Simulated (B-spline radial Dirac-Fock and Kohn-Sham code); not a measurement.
## Total and shell-resolved photoionisation of N⁶⁺

System: N⁶⁺, configuration 1s1.

Model: relativistic photoionisation of the one electron in the potential of the finite nucleus, all multipoles. Program: a radial atomic solver.

Computed thresholds (eV): K 667.1.

| photon energy (eV) | total (b) | K (%) |
| --- | --- | --- |
| 857 | 65300 | 100.0 |
| 969 | 46580 | 100.0 |
| 4170 | 649.4 | 100.0 |
| 7480 | 105.7 | 100.0 |
| 8370 | 74.15 | 100.0 |
| 16100 | 9.138 | 100.0 |
| 20400 | 4.237 | 100.0 |
| 31200 | 1.054 | 100.0 |
| 32700 | 0.9029 | 100.0 |
| 46600 | 0.2803 | 100.0 |
| 53700 | 0.1752 | 100.0 |
| 59100 | 0.1275 | 100.0 |
| 122000 | 0.01157 | 100.0 |
| 127000 | 0.01013 | 100.0 |

Q: With what power of the photon energy does the total fall between 122000 and 127000 eV?

A: As E^-3.29. The non-relativistic Born limit for an s electron far above threshold is E^-3.5; near threshold and at relativistic energies the fall is slower.

Run: 0.89 s of CPU time on 1 thread of Intel(R) Xeon(R) Platinum 8488C (shared host), peak memory 0.26 GiB.
